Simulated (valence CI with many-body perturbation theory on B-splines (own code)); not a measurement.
**Energy levels of Cf LVII**

Calculated by configuration interaction combined with many-body perturbation theory (CI+MBPT): six valence electrons over a frozen Dirac-Fock core [Kr], a basis of 7 s, 7 p, 8 d, 6 f, 4 g, 1 h functions for each j, with the one-electron correlation potential Σ1 (screened to all orders), the two-electron term Σ2, the three-electron term Σ3, Breit, model QED; selected single and double excitations, second order for the rest, scaled by the run's own slope (own B-spline code, finite nucleus).

No measured spectrum was set against this ion. As an estimate, large intervals hold to a few tenths of a per cent, small ones and those within an open d or f shell to about a per cent. Among the levels kept, up to 680 cm⁻¹ of a level comes from second order outside the variational space, and about a tenth of that is noise between levels of different J, which matters for small intervals. The list stops below the first excitations out of the core. Only levels of the ground parity were solved; by the run's estimate the other parity begins above the list, which can be wrong where configurations are misplaced.

Levels 1 to 29 of 29, with energies above the lowest level, (4d3/2^4 4d5/2^2) J=4. "Leading %" is the weight of the configuration and term that name the level; weights of strongly mixed levels are sums over their largest components and can fall short, so below about 35 % the name and the second component can differ from the true leading terms, or belong to a minority configuration. In the jj column 3d3/2^4 stands for four electrons in 3d with j = 3/2. Lifetimes count E1, E2, E3, M1 and M2 decay at the calculated energies, and are blank where another channel may lead or the interval is too uncertain; long ones can be off by a factor of two.

| No. | Configuration | Term | J | E (cm⁻¹) | Leading % | g | Lifetime | Leading jj |
| --- | --- | --- | --- | --- | --- | --- | --- | --- |
| 1 | 4d6 | 3F | 4 | 0 | 42 | 1.215 |  | 4d3/2^4 4d5/2^2 (99 %) |
| 2 | 4d6 | 3P | 2 | 35767 | 36 | 1.229 | 95.9 s | 4d3/2^4 4d5/2^2 (99 %) |
| 3 | 4d6 | 3P | 0 | 127690 | 58 |  | 222 ms | 4d3/2^4 4d5/2^2 (98 %) |
| 4 | 4d6 | 5D | 3 | 598350 | 54 | 1.313 | 188 ns | 4d3/2^3 4d5/2^3 (99 %) |
| 5 | 4d6 | 5D | 4 | 601650 | 46 | 1.188 | 215 ns | 4d3/2^3 4d5/2^3 (99 %) |
| 6 | 4d6 | 5D | 1 | 621230 | 41 | 1.216 | 162 ns | 4d3/2^3 4d5/2^3 (99 %) |
| 7 | 4d6 | 3G | 5 | 640930 | 62 | 1.129 | 974 ns | 4d3/2^3 4d5/2^3 (100 %) |
| 8 | 4d6 | 3H | 6 | 643970 | 63 | 1.097 | 1.58 ms | 4d3/2^3 4d5/2^3 (99 %) |
| 9 | 4d6 | 3F | 2 | 671770 | 46 | 1.006 | 339 ns | 4d3/2^3 4d5/2^3 (99 %) |
| 10 | 4d6 | 3D | 3 | 680190 | 34 | 1.069 | 576 ns | 4d3/2^3 4d5/2^3 (99 %) |
| 11 | 4d6 | 3P | 0 | 714590 | 55 |  |  | 4d3/2^3 4d5/2^3 (97 %) |
| 12 | 4d6 | 3P | 1 | 743000 | 74 | 1.281 | 438 ns | 4d3/2^3 4d5/2^3 (99 %) |
| 13 | 4d6 | 1G | 4 | 746700 | 49 | 1.052 | 13.0 μs | 4d3/2^3 4d5/2^3 (99 %) |
| 14 | 4d6 | 1D | 2 | 750950 | 29 | 1.119 | 2.62 μs | 4d3/2^3 4d5/2^3 (98 %) |
| 15 | 4d6 | 3F | 3 | 751050 | 58 | 1.057 | 902 ns | 4d3/2^3 4d5/2^3 (99 %) |
| 16 | 4d6 | 5D | 2 | 1222300 | 66 | 1.420 | 93.6 ns | 4d3/2^2 4d5/2^4 (99 %) |
| 17 | 4d6 | 5D | 0 | 1234100 | 66 |  | 83.4 ns | 4d3/2^2 4d5/2^4 (99 %) |
| 18 | 4d6 | 3H | 4 | 1251200 | 42 | 1.107 | 121 ns | 4d3/2^2 4d5/2^4 (99 %) |
| 19 | 4d6 | 5D | 3 | 1261200 | 37 | 1.202 | 126 ns | 4d3/2^2 4d5/2^4 (98 %) |
| 20 | 4d6 | 3H | 5 | 1273400 | 62 | 1.087 | 202 ns | 4d3/2^2 4d5/2^4 (99 %) |
| 21 | 4d6 | 1I | 6 | 1291000 | 63 | 1.053 | 355 ns | 4d3/2^2 4d5/2^4 (99 %) |
| 22 | 4d6 | 3F | 3 | 1302900 | 43 | 0.992 | 182 ns | 4d3/2^2 4d5/2^4 (99 %) |
| 23 | 4d6 | 3D | 1 | 1304900 | 51 | 0.977 | 148 ns | 4d3/2^2 4d5/2^4 (98 %) |
| 24 | 4d6 | 1G | 4 | 1321000 | 47 | 1.039 | 254 ns | 4d3/2^2 4d5/2^4 (99 %) |
| 25 | 4d6 | 3F | 2 | 1325400 | 35 | 1.050 | 223 ns | 4d3/2^2 4d5/2^4 (99 %) |
| 26 | 4d6 | 3F | 2 | 1380300 | 62 | 0.910 | 142 ns | 4d3/2^2 4d5/2^4 (99 %) |
| 27 | 4d6 | 3F | 4 | 1402800 | 62 | 1.156 | 236 ns | 4d3/2^2 4d5/2^4 (99 %) |
| 28 | 4d6 | 1D | 2 | 1475600 | 72 | 1.034 | 276 ns | 4d3/2^2 4d5/2^4 (98 %) |
| 29 | 4d6 | 1S | 0 | 1559000 | 76 |  | 213 ns | 4d3/2^2 4d5/2^4 (98 %) |

The ionisation energy to 4d5 2D_5/2 of the next ion comes out as 3505.1 eV (NIST: 3503 ± 5 eV (theoretical)). All 29 levels together are meant to be complete up to 1654400 cm⁻¹.

The run behind this took 22 min of wall time on one thread of Intel Xeon at 2.3 GHz. The host was shared with other jobs.
